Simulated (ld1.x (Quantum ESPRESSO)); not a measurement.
# Ag: excitation energies, all-electron against RRKJ

silver, norm-conserving RRKJ (Kleinman–Bylander form), made with ld1.x (Quantum ESPRESSO) 7.5 (PBE, scalar-relativistic). Core [Ar] 3d10, reference 4s2 4p6 4d9 5s2 5p0. Waves: 4p (bound): rc 1.60 bohr; 4d (bound): rc 1.00 bohr; 4f channel at 0.25 Ry: rc 1.25 bohr; 4s (bound): rc 1.00 bohr. Local part: the s channel. Core correction: a·sin(br)/r model core, default radius (core density twice the valence density). rho0 = 0.01.

Occupied shells without a wave of their own: 5s. They enter only through the test configuration that unscreens the potential, and ld1.x also counts them in the model core charge.

Energies are relative to the spin-unpolarised reference configuration 4s2 4p6 4d9 5s2 5p0; without spin polarisation the order of configurations can differ from experiment.

ld1.x takes every shell without a wave as core, so the model core holds the 5s electrons as well and exchange and correlation see them twice. This cancels in the reference configuration, but the file is broken for other ones, and its errors say nothing about a proper core correction.

```json
{"valence configuration": "4s2 4p6 4d10 5s1 5p0", "charge": "0", "ΔE all-electron (eV)": "-4.077", "error AE − PS (meV)": "-109"}
{"valence configuration": "4s2 4p6 4d10 5s0 5p0", "charge": "+1", "ΔE all-electron (eV)": "3.680", "error AE − PS (meV)": "-471"}
{"valence configuration": "4s2 4p6 4d9 5s0 5p0", "charge": "+2", "ΔE all-electron (eV)": "25.794", "error AE − PS (meV)": "-832"}
{"valence configuration": "4s1 4p6 4d10 5s1 5p0", "charge": "+1", "ΔE all-electron (eV)": "97.976", "error AE − PS (meV)": "-317"}
{"valence configuration": "4s2 4p6 4d9 5s1 5p1", "charge": "0", "ΔE all-electron (eV)": "4.495", "error AE − PS (meV)": "-38"}
{"valence configuration": "4s2 4p6 4d7 5s0 5p0", "charge": "+4", "ΔE all-electron (eV)": "113.703", "error AE − PS (meV)": "-1631"}
{"valence configuration": "4s2 4p6 4d10 5s0 5p1", "charge": "0", "ΔE all-electron (eV)": "-0.211", "error AE − PS (meV)": "-202"}
```

Timing: the run behind this took 1.9 s (wall time) on one thread (processor not recorded).
